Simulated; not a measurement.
`C=N[SiH2][SeH]` and `C=N[SiH2]Br` differ in one atom or group.

PBE0-D4/def2-TZVP geometries, multiplicity 1. Each molecule was computed in one conformer, which needn't be the lowest.

Scalar relativity is left out up to krypton. Spin–orbit coupling is left out; it splits and shifts lone-pair levels of the heavy atoms by tenths of an eV.

```json
{"property": "HOMO energy (PBE/def2-TZVPP) / eV", "`C=N[SiH2][SeH]`": "-5.88"}
{"property": "LUMO energy (PBE/def2-TZVPP) / eV", "`C=N[SiH2][SeH]`": "-2.25"}
{"property": "LUMO energy (B3LYP/def2-TZVPP) / eV", "`C=N[SiH2][SeH]`": "-1.37"}
{"property": "ideal-gas entropy at 298 K and 1 bar (rigid rotor, harmonic PBE0-D4/def2-TZVP) / J/(mol·K)", "`C=N[SiH2][SeH]`": "337"}
{"property": "HOMO energy (B3LYP/def2-TZVPP) / eV", "`C=N[SiH2][SeH]`": "-6.88"}
{"property": "size of the dipole moment (B3LYP/def2-TZVPP) / D", "`C=N[SiH2][SeH]`": "1.31"}
```

Task: Give the same properties after the change, and the shifts. (An estimate is asked.)

Result: The calculation gave: 
```tsv
property	`C=N[SiH2]Br`	shift
HOMO energy (PBE/def2-TZVPP) / eV	-6.17	-0.29
LUMO energy (PBE/def2-TZVPP) / eV	-2.53	-0.28
LUMO energy (B3LYP/def2-TZVPP) / eV	-1.67	-0.30
ideal-gas entropy at 298 K and 1 bar (rigid rotor, harmonic PBE0-D4/def2-TZVP) / J/(mol·K)	328	-9
HOMO energy (B3LYP/def2-TZVPP) / eV	-7.37	-0.49
size of the dipole moment (B3LYP/def2-TZVPP) / D	2.43	1.12
```

With PBE0 the HOMO falls by 0.47 eV and the LUMO falls by 0.32 eV, so the gap widens by about 0.15 eV. PBE moves the HOMO by -0.29 eV and ωB97M-V by -0.61 eV. The zero-point energy changes by -19.6 kJ/mol with -3 modes. Dipoles are sizes alone; their direction can turn.

Positive LUMOs are unbound, so they and the gaps depend on the basis.

B3LYP here is the variant with VWN-RPA as its local correlation; programs differ in this.

Wall-clock times of runs on species here (8 to 9 atoms): PBE0-D4/def2-TZVPP single point (2 runs), 1.9 to 2.7 s each; B97M-V/def2-TZVPP single point (2 runs), 7 to 9.5 s each; wB97M-V/def2-TZVPP single point (2 runs), 7.5 to 11 s each; PBE0-D4/def2-TZVP relaxation (2 runs), 18 to 33 s each; PBE0-D4/def2-TZVP vibrational analysis (2 runs), 72 s to 1.8 min each. They ran on 4 threads of Arm Neoverse V1 or Arm Neoverse V2. The hosts were shared, so the times are rough. The program was a development build.
